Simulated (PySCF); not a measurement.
Intended: H6PSi2 (SMILES [SiH3][P][SiH3]), doublet, at a GFN2-xTB geometry, CCSD/STO-3G (PySCF).

Here is a job for PySCF.
```python
from pyscf import gto, scf, cc

mol = gto.M(
    atom='''
Si    1.71516953   -0.02407226    0.40586516
P    -0.01171265   -0.32688551   -0.96401839
Si   -1.70604912    0.27861140    0.34479646
H     2.90877293   -0.43611419   -0.32837985
H     1.82873691    1.38396675    0.79412636
H     1.57325971   -0.83041285    1.62069765
H    -1.80072187   -0.60210178    1.51167243
H    -2.91838096    0.16796599   -0.46241631
H    -1.54366261    1.65643084    0.81531288
''',
    basis='stoo-3g',
    spin=1,
    verbose=5,
)

mf = scf.UHF(mol)
mf.kernel()

mycc = cc.CCSD(mf)
mycc.kernel()
print('E(CCSD) = %.10f' % mycc.e_tot)
```

It wrote (shortened):

```
Traceback (most recent call last):
  File "site-packages/pyscf/gto/basis/__init__.py", line 695, in load
  File "site-packages/basis_set_exchange/api.py", line 213, in get_basis
  File "site-packages/basis_set_exchange/api.py", line 84, in _get_basis_metadata
KeyError: 'Basis set stoo-3g does not exist'

During handling of the above exception, another exception occurred:

Traceback (most recent call last):
  File "input.py", line 3, in <module>
  File "site-packages/pyscf/gto/mole.py", line 119, in M
  File "site-packages/pyscf/gto/mole.py", line 2563, in build
  File "site-packages/pyscf/gto/mole.py", line 458, in format_basis
  File "site-packages/pyscf/gto/mole.py", line 493, in converter
  File "site-packages/pyscf/gto/mole.py", line 486, in load
  File "site-packages/pyscf/gto/basis/__init__.py", line 698, in load
pyscf.lib.exceptions.BasisNotFoundError: stoo-3g
```

Q: Diagnose this run.

A: The basis name is misspelt as stoo-3g. The program stops before any SCF cycle: `pyscf.lib.exceptions.BasisNotFoundError: stoo-3g`. Mend: type STO-3G.
```diff
 ''',
-    basis='stoo-3g',
+    basis='sto-3g',
     spin=1,
```
The mended run converges to -911.76092 Eh.
